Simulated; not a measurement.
Reaction (formal exchange of groups at a B–Si bond): `CB[SiH2]O` + `C=S` → `CBC=S` + `O[SiH3]`

Gas-phase electronic energies from the program, PBE0-D4/def2-TZVP geometries. CCSD(T)/CBS adds triple-zeta CCSD(T) − MP2 to the extrapolated MP2 energy (def2 sets, frozen cores). This one scheme is used for every species. Functionals use def2-TZVPP. HSE06 is defined as in plane-wave codes. One conformer a species, not always the lowest.

```json
{"level": "BLYP-D4", "ΔE (kJ/mol)": "-54.3", "difference from CCSD(T)/CBS": "-5.0"}
{"level": "CAM-B3LYP-D4", "ΔE (kJ/mol)": "-48.0", "difference from CCSD(T)/CBS": "1.3"}
{"level": "PBE-QIDH", "ΔE (kJ/mol)": "-54.2", "difference from CCSD(T)/CBS": "-4.9"}
{"level": "r2SCANh", "ΔE (kJ/mol)": "-57.6", "difference from CCSD(T)/CBS": "-8.3"}
{"level": "r2SCAN0", "ΔE (kJ/mol)": "-55.3", "difference from CCSD(T)/CBS": "-6.0"}
{"level": "HSE06", "ΔE (kJ/mol)": "-51.7", "difference from CCSD(T)/CBS": "-2.4"}
{"level": "HF/def2-SVP", "ΔE (kJ/mol)": "-39.0", "difference from CCSD(T)/CBS": "10.3"}
{"level": "MP2/def2-TZVPP", "ΔE (kJ/mol)": "-59.2", "difference from CCSD(T)/CBS": "-9.9"}
{"level": "SCS-MP2/def2-TZVPP", "ΔE (kJ/mol)": "-52.4", "difference from CCSD(T)/CBS": "-3.1"}
{"level": "MP2/def2-QZVPP", "ΔE (kJ/mol)": "-59.4", "difference from CCSD(T)/CBS": "-10.1"}
{"level": "CCSD(T)/CBS", "ΔE (kJ/mol)": "-49.3", "difference from CCSD(T)/CBS": "0"}
```

Question: What do rigid-rotor, harmonic-oscillator terms from PBE0-D4/def2-TZVP frequencies (298.15 K, 1 bar) make of the CCSD(T)/CBS value? (An estimate is asked.)

Answer: the program gave: ΔZPE = -1.2 kJ/mol, ΔH = -52.0 kJ/mol, ΔS = -3 J/(mol·K), ΔG = -51.2 kJ/mol.

Largest T1 diagnostic among the species: 0.019.

At CCSD(T), def2-SVP lies −3.5 kJ/mol from the extrapolated value and def2-TZVPP +0.2 kJ/mol. In def2-TZVPP, CCSD(T) changes the Hartree–Fock value by −11.6 kJ/mol (the triples alone add −4.9 kJ/mol) and MP2 changes it by −21.7 kJ/mol.

CCSD(T)/CBS has its own doubt, a few kJ/mol and more with outer-core shells, so smaller differences from it don't rank the levels.

Wall-clock times of runs on species here (4 to 11 atoms): BLYP-D4/def2-TZVPP single point (4 runs), 0.55 to 2.3 s each; PBE0-D4/def2-TZVPP single point (4 runs), 0.6 to 3.1 s each; B3LYP-D4/def2-TZVPP single point (4 runs), 0.85 to 4.9 s each; PBE0-D4/def2-TZVP relaxation (4 runs), 3.9 to 37 s each; MP2/def2-QZVPP single point (3 runs), 4.3 to 28 s each; PBE0-D4/def2-TZVP vibrational analysis (4 runs), 12 s to 2.7 min each. They ran on 2 threads of Arm Neoverse V1 or Arm Neoverse V2 (where recorded). Some hosts were shared, so the times are rough. The program was a development build.
